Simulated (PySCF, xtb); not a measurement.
B(H)(NHMe)(OMe) (C2H8BNO), SMILES O(C)BNC.

GFN2-xTB (xtb) at its own geometry gives an orbital gap of 6.47 eV and a dipole moment of 2.76 D.

The structure is a stationary point at PBE-D3(BJ)/def2-SVP. This is a generated structure with no PubChem entry under its InChIKey; it may be hypothetical. Other conformers were not sampled.

Problem. What does PBE/def2-TZVP (PySCF) give? (An estimate is asked for; the answer gives what the named calculation found.)

Solution. gap 5.94 eV (levels -5.84 and 0.10 eV), dipole 2.55 D.
